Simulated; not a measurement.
Values are calculated unless marked as measured or tabulated.
All-electron atom: Fm48+ in [Kr] 4d10 4f6. Level of theory: scalar-relativistic Kohn-Sham, exchange-only LDA, spin-polarised, spherical densities, finite nucleus; open shells are filled with parallel spins first (spin-orbit coupling, left out, can overturn this in heavy ions); Fermi nuclear charge, rms radius 5.89 fm (estimated from 0.836 A^(1/3) + 0.57 fm) (a radial shooting solver on a logarithmic mesh with Libxc functionals).

Normalised radial functions P(r) = r R(r), r in bohr:

```
   r/bohr * 4p down, o 4f up, + 5s up (the largest magnitude, 2.2, reaches the edge; | marks zero, & curves that meet)
 0.002015                             o*  +
  0.00229                             o*   +
 0.002603                             o*   +
 0.002958                             o*   +
 0.003362                             o*   +
 0.003821                             o *  +
 0.004343                             o *  +
 0.004897                             o *  +
 0.005566                             o  * +
 0.006326                             o  * +
  0.00719                             o   &
 0.008171                             o   +*
 0.009287                             o  + *
  0.01056                             o +   *
   0.0119                             o+     *
  0.01353                             &       *
  0.01537                           + o        *
  0.01747                          +  o         *
  0.01986                         +   o          *
  0.02257                       +     o           *
  0.02565                      +      o           *
  0.02892                      +      o           *
  0.03287                      +      |o         *
  0.03736                      +      |o       *
  0.04246                        +    |o     *
  0.04826                          +  | o *
  0.05485                             & o
  0.06234                        *    |  &
  0.07029                    *        |    o+
  0.07989                *            |     o  +
   0.0908             *               |       o +
   0.1032            *                |         +o
   0.1173              *              |      +      o
   0.1333                   *         |  +             o
   0.1515                          &  |                   o
   0.1708                    +        |    *                o
   0.1942                +            |             *         o
   0.2207               +             |                    *   o
   0.2508                 +           |                        o*
    0.285                        +    |                       o  *
    0.324                             |  +                 o   *
   0.3682                             |           +    o   *
   0.4151                             |            o  *  +
   0.4718                             |        o*           +
   0.5363                             |     &              +
   0.6095                             |  &             +
   0.6927                             |*o         +
   0.7873                             *o     +
   0.8948                             &  +
    1.009                             &+
    1.147                             &
    1.303                             &
    1.481                             &
```

4p down: eigenvalue -3336.0 eV, 2 radial nodes at r = 0.0540, 0.159 bohr, <r> = 0.290 bohr, 90 % of the charge inside 0.415 bohr. 4f up: eigenvalue -2515.4 eV, 0 radial nodes, <r> = 0.271 bohr, 90 % of the charge inside 0.405 bohr. 5s up (empty): eigenvalue -2075.7 eV, 4 radial nodes at r = 0.0131, 0.0551, 0.142, 0.309 bohr, <r> = 0.482 bohr, 90 % of the charge inside 0.669 bohr.

Timing: the run behind this needed 0.21 s on one thread (processor not recorded).
